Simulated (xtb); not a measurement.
xtb input (GFN2-xTB):

```bash
xtb mol.xyz --gfn 2 --sp --chrg 0 --uhf 1
```
mol.xyz:
```
10

C     -2.20232997     0.36865996     0.01102231
C     -0.88935941    -0.26485235     0.21857224
O      0.12739174     0.56792628    -0.39174387
C      1.39105730     0.16047673    -0.23473757
O      1.74746086    -0.82177251     0.35381159
H     -3.10147462    -0.22141977     0.10728324
H     -2.27945651     1.43958565    -0.10371999
H     -0.63826483    -0.37796957     1.28218443
H     -0.83819859    -1.26671598    -0.21681845
H      2.06236625     0.87158363    -0.73461295
```

Output:

```
-----------------------------------------------------------
     |                   =====================                   |
     |                           x T B                           |
     |                   =====================                   |
     |                         S. Grimme                         |
     |          Mulliken Center for Theoretical Chemistry        |
     |                    University of Bonn                     |
      -----------------------------------------------------------

   xtb is free software: you can redistribute it and/or modify it under
   the terms of the GNU Lesser General Public License as published by
   the Free Software Foundation, either version 3 of the License, or
   (at your option) any later version.

   xtb is distributed in the hope that it will be useful,
   but WITHOUT ANY WARRANTY; without even the implied warranty of
   MERCHANTABILITY or FITNESS FOR A PARTICULAR PURPOSE.  See the
   GNU Lesser General Public License for more details.

   Cite this work as:
   * C. Bannwarth, E. Caldeweyher, S. Ehlert, A. Hansen, P. Pracht,
     J. Seibert, S. Spicher, S. Grimme, WIREs Comput. Mol. Sci., 2020, 11,
     e01493. DOI: 10.1002/wcms.1493

   for GFN2-xTB:
   * C. Bannwarth, S. Ehlert and S. Grimme., J. Chem. Theory Comput., 2019,
     15, 1652-1671. DOI: 10.1021/acs.jctc.8b01176
   for GFN1-xTB:
   * S. Grimme, C. Bannwarth, P. Shushkov, J. Chem. Theory Comput., 2017,
     13, 1989-2009. DOI: 10.1021/acs.jctc.7b00118
   for GFN0-xTB:
   * P. Pracht, E. Caldeweyher, S. Ehlert, S. Grimme, ChemRxiv, 2019, preprint.
     DOI: 10.26434/chemrxiv.8326202.v1
   for GFN-FF:
   * S. Spicher and S. Grimme, Angew. Chem. Int. Ed., 2020, 59, 15665-15673.
     DOI: 10.1002/anie.202004239

   for ALPB and GBSA implicit solvation:
   * S. Ehlert, M. Stahn, S. Spicher, S. Grimme, J. Chem. Theory Comput.,
     2021, 17, 4250-4261. DOI: 10.1021/acs.jctc.1c00471

   for ddCOSMO and CPCM-X implicit solvation:
   * M. Stahn, S. Ehlert, S. Grimme, J. Phys. Chem. A,
     2023, XX, XXXX-XXXX. DOI: 10.1021/acs.jpca.3c04382

   for DFT-D4:
   * E. Caldeweyher, C. Bannwarth and S. Grimme, J. Chem. Phys., 2017,
     147, 034112. DOI: 10.1063/1.4993215
   * E. Caldeweyher, S. Ehlert, A. Hansen, H. Neugebauer, S. Spicher,
     C. Bannwarth and S. Grimme, J. Chem. Phys., 2019, 150, 154122.
     DOI: 10.1063/1.5090222
   * E. Caldeweyher, J.-M. Mewes, S. Ehlert and S. Grimme, Phys. Chem. Chem. Phys.
     2020, 22, 8499-8512. DOI: 10.1039/D0CP00502A

   for sTDA-xTB:
   * S. Grimme and C. Bannwarth, J. Chem. Phys., 2016, 145, 054103.
     DOI: 10.1063/1.4959605

   in the mass-spec context:
   * V. Asgeirsson, C. Bauer and S. Grimme, Chem. Sci., 2017, 8, 4879.
[...]
         ::                     SUMMARY                     ::
         :::::::::::::::::::::::::::::::::::::::::::::::::::::
         :: total energy             -17.007887633955 Eh    ::
         :: gradient norm              0.027416246839 Eh/a0 ::
         :: HOMO-LUMO gap              2.361870369963 eV    ::
         ::.................................................::
         :: SCC energy               -17.169545446970 Eh    ::
         :: -> isotropic ES            0.039679325567 Eh    ::
         :: -> anisotropic ES          0.002316995909 Eh    ::
         :: -> anisotropic XC          0.004007280140 Eh    ::
         :: -> dispersion             -0.004331545079 Eh    ::
         :: repulsion energy           0.161657813015 Eh    ::
         :: add. restraining           0.000000000000 Eh    ::
         :: total charge               0.000000000000 e     ::
         :::::::::::::::::::::::::::::::::::::::::::::::::::::

           -------------------------------------------------
          |                Property Printout                |
           -------------------------------------------------

    * Orbital Energies and Occupations

         #    Occupation            Energy/Eh            Energy/eV
      -------------------------------------------------------------
         1        2.0000           -0.7553434             -20.5539
       ...           ...                  ...                  ...
         3        2.0000           -0.6851706             -18.6444
         4        2.0000           -0.6244558             -16.9923
         5        2.0000           -0.6141095             -16.7108
         6        2.0000           -0.5980577             -16.2740
         7        2.0000           -0.5868291             -15.9684
         8        2.0000           -0.5643319             -15.3563
         9        2.0000           -0.5308955             -14.4464
        10        2.0000           -0.5130498             -13.9608
        11        2.0000           -0.4932698             -13.4226
        12        2.0000           -0.4810367             -13.0897
        13        2.0000           -0.4640550             -12.6276
        14        2.0000           -0.4359252             -11.8621
        15        1.0000           -0.3371989              -9.1756 (HOMO)
        16                         -0.2504018              -6.8138 (LUMO)
        17                         -0.0186883              -0.5085
        18                          0.0888090               2.4166
        19                          0.1329199               3.6169
        20                          0.1548820               4.2146
        21                          0.1732249               4.7137
        22                          0.2206987               6.0055
        23                          0.2581926               7.0258
        24                          0.3121405               8.4938
        25                          0.6231372              16.9564
      -------------------------------------------------------------
                  HL-Gap            0.0867971 Eh            2.3619 eV
             Fermi-level           -0.3401812 Eh           -9.2568 eV

     #   Z          covCN         q      C6AA      α(0)
     1   6 C        2.831    -0.117    30.965     9.119
     2   6 C        3.697     0.085    19.324     6.288
     3   8 O        1.700    -0.248    18.117     5.747
     4   6 C        2.659     0.333    21.351     7.560
     5   8 O        0.856    -0.372    21.125     6.162
     6   1 H        0.926     0.058     2.227     2.333
     7   1 H        0.926     0.069     2.097     2.264
     8   1 H        0.923     0.081     1.973     2.197
     9   1 H        0.924     0.074     2.039     2.233
    10   1 H        0.923     0.038     2.472     2.459

 Mol. C6AA /au·bohr⁶  :        940.991954
 Mol. C8AA /au·bohr⁸  :      20524.215944
 Mol. α(0) /au        :         46.361673

Wiberg/Mayer (AO) data.
largest (>0.10) Wiberg bond orders for each atom

 ---------------------------------------------------------------------------
     #   Z sym  total        # sym  WBO       # sym  WBO       # sym  WBO
 ---------------------------------------------------------------------------
     1   6 C    3.175 --     2 C    1.105     6 H    0.981     7 H    0.980
     2   6 C    3.926 --     1 C    1.105     9 H    0.945     3 O    0.922
                             8 H    0.917
     3   8 O    2.332 --     4 C    1.172     2 C    0.922     5 O    0.196
     4   6 C    3.922 --     5 O    1.805     3 O    1.172    10 H    0.918
     5   8 O    2.070 --     4 C    1.805     3 O    0.196
     6   1 H    0.996 --     1 C    0.981
     7   1 H    0.995 --     1 C    0.980
     8   1 H    0.990 --     2 C    0.917
     9   1 H    0.994 --     2 C    0.945
    10   1 H    0.998 --     4 C    0.918
 ---------------------------------------------------------------------------

Topologies differ in total number of bonds
Writing topology from bond orders to xtbtopo.mol

molecular dipole:
                 x           y           z       tot (Debye)
 q only:       -0.769       0.278      -0.070
   full:       -0.697       0.357      -0.101       2.006
molecular quadrupole (traceless):
                xx          xy          yy          xz          yz          zz
 q only:        0.462       3.673      -0.559      -2.427       0.485       0.098
  q+dip:       -0.639       5.068       0.208      -3.029       1.058       0.431
   full:       -0.688       5.159      -0.353      -3.147       1.537       1.041

           -------------------------------------------------
          | TOTAL ENERGY              -17.007887633955 Eh   |
          | GRADIENT NORM               0.027416246839 Eh/α |
          | HOMO-LUMO GAP               2.361870369963 eV   |
           -------------------------------------------------

------------------------------------------------------------------------
------------------------------------------------------------------------
 total:
 SCF:
Note: The following floating-point exceptions are signalling: IEEE_UNDERFLOW_FLAG IEEE_DENORMAL
normal termination of xtb
```
